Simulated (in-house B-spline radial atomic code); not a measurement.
Whole-atom quantities along the 91-electron series, configuration 1s2 2s2 2p6 3s2 3p6 3d10 4s2 4p6 4d10 4f14 5s2 5p6 5d10 5f5/2(5) 6s2 6p6. Breit and QED terms are first order and not part of the total energy; the density at the nucleus is averaged over the nuclear charge. Computed with a B-spline radial code for spherical atoms: Dirac-Hartree-Fock, jj configuration that fills j = l - 1/2 first, finite nuclei.

```tsv
ion	Z	E/Z² (Eh)	Σ<r²> (bohr²)	n(0)/Z³ (bohr⁻³)	Lamb diamagnetic shielding (ppm)	repulsion over attraction	Breit energy (eV)	self-energy (eV)	vacuum polarisation (eV)
Np2+	93	-3.3352	57.107	7.3561	14231.6	0.1374	1035.56	966.2	-231.83
Pu3+	94	-3.3561	51.022	7.6196	14503	0.13629	1076.83	1012.66	-246.59
Am4+	95	-3.3772	46.448	8.0096	14779.5	0.13512	1119.52	1061.3	-262.66
Cm5+	96	-3.3985	42.734	8.5146	15061.4	0.13389	1163.68	1112.2	-280.1
Bk6+	97	-3.4198	39.607	8.9734	15347.2	0.13264	1209.2	1165.39	-298.46
Cf7+	98	-3.4412	36.915	9.4331	15637.7	0.13136	1256.17	1220.95	-317.95
Es8+	99	-3.4627	34.559	9.9459	15933.9	0.13006	1304.68	1279.03	-338.85
Fm9+	100	-3.4843	32.474	10.459	16235.4	0.12874	1354.73	1339.78	-361.04
Md10+	101	-3.5062	30.61	11.041	16543.3	0.1274	1406.43	1403.4	-384.9
No11+	102	-3.5281	28.931	11.664	16857.6	0.12604	1459.82	1470.05	-410.42
Lr12+	103	-3.5502	27.409	12.266	17177.9	0.12467	1514.89	1539.93	-437.44
Rf13+	104	-3.5726	26.021	12.974	17506.1	0.12329	1571.83	1613.35	-466.64
Db14+	105	-3.5951	24.75	13.731	17841.9	0.12189	1630.64	1690.59	-497.92
Sg15+	106	-3.6179	23.58	14.543	18185.7	0.12048	1691.41	1771.96	-531.45
Bh16+	107	-3.6408	22.5	15.413	18538	0.11906	1754.21	1857.8	-567.42
Hs17+	108	-3.6641	21.5	16.377	18899.8	0.11763	1819.16	1947.29	-606.18
Mt18+	109	-3.6875	20.57	17.267	19269	0.1162	1886.14	2040.82	-646.99
Ds19+	110	-3.7112	19.704	18.267	19648.8	0.11475	1955.46	2140.94	-691.05
```

Q: With what power of Z does the column «Σ<r²> (bohr²)» change over this range?

A: A fit of the logarithm of its size against log Z from Z = 93 to 110 has slope -6.10. Unscreened non-relativistic hydrogenic orbitals would give -2.

Cost: 18 timed runs behind this needed 1 to 2 s of wall time each (median 1.5 s), on one thread (processor not recorded).
